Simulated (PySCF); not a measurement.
Isomers of CH11GeNSi2. Method used: PySCF, PBE0-D3(BJ)/def2-SVP geometry optimisation, gas phase. One conformer each; no zero-point energy, no entropy. No frequencies were run at this level. Point groups hold within 0.08 Å.

Question: Rank from lowest to highest electronic energy at this level (kcal/mol).
A. `[CH3:1][NH:2][Si@@H:3]([SiH3:4])[GeH3:5]` with C1–N2–Si3–Si4 68°
B. `[SiH3:1][CH2:2][GeH2:3][NH:4][SiH3:5]` with Si1–C2–Ge3–N4 -34°, C2–Ge3–N4–Si5 -66°
C. `[CH3:1][NH:2][GeH2:3][SiH2:4][SiH3:5]` with C1–N2–Ge3–Si4 67°, N2–Ge3–Si4–Si5 34°
D. `[SiH3:1][CH2:2][SiH2:3][NH:4][GeH3:5]` with Si1–C2–Si3–N4 -39°, C2–Si3–N4–Ge5 -70°
E. `[CH3:1][GeH2:2][N:3]([SiH3:4])[SiH3:5]` with C1–Ge2–N3–Si4 35°

Answer: E (0.0), D (7.3), B (10.5), A (20.2), C (27.6).

As drawn, the highest has an N–H bond and an Si–Si bond, which the lowest lacks.

```tsv
SMILES	E (Eh)	E rel (kcal/mol)	dipole (D)	point group	A, B, C (MHz)
[CH3][GeH2][N]([SiH3])[SiH3]	-2754.37313	0.0	1.36	C1	2509, 1402, 967.9
[SiH3]C[SiH2][NH][GeH3]	-2754.36155	7.3	0.50	C1	2864, 913.4, 760.7
[SiH3][CH2][GeH2][NH][SiH3]	-2754.35635	10.5	1.09	C1	1977, 1444, 928.6
CN[Si@@H]([SiH3])[GeH3]	-2754.34091	20.2	1.41	C1	2054, 1046, 736.0
C[NH][GeH2][SiH2][SiH3]	-2754.32911	27.6	1.22	C1	2342, 1220, 932.8
```

Q: How do the relative energies change in single points at PBE0/pcSseg-1 (no added dispersion term) on the same geometries?

A: 
```json
{"SMILES": "[CH3][GeH2][N]([SiH3])[SiH3]", "PBE0-D3(BJ)/def2-SVP (kcal/mol)": "0.0", "PBE0/pcSseg-1 (kcal/mol)": "0.0", "shift": "0.0"}
{"SMILES": "[SiH3]C[SiH2][NH][GeH3]", "PBE0-D3(BJ)/def2-SVP (kcal/mol)": "7.3", "PBE0/pcSseg-1 (kcal/mol)": "7.6", "shift": "+0.3"}
{"SMILES": "[SiH3][CH2][GeH2][NH][SiH3]", "PBE0-D3(BJ)/def2-SVP (kcal/mol)": "10.5", "PBE0/pcSseg-1 (kcal/mol)": "10.9", "shift": "+0.4"}
{"SMILES": "CN[Si@@H]([SiH3])[GeH3]", "PBE0-D3(BJ)/def2-SVP (kcal/mol)": "20.2", "PBE0/pcSseg-1 (kcal/mol)": "20.3", "shift": "+0.1"}
{"SMILES": "C[NH][GeH2][SiH2][SiH3]", "PBE0-D3(BJ)/def2-SVP (kcal/mol)": "27.6", "PBE0/pcSseg-1 (kcal/mol)": "28.2", "shift": "+0.6"}
```

Each column counts from its own lowest isomer. The order is unchanged; the largest shift is 0.6 kcal/mol.

Wall-clock times with 16 atoms in the input: PBE0/pcSseg-1 NMR shielding (5 runs), 19 to 42 s each; PBE0-D3(BJ)/def2-SVP geometry optimisation (5 runs), 1.9 to 3.7 min each. They ran on one thread (processor not recorded). The times give a sense of scale, and aren't a controlled comparison.
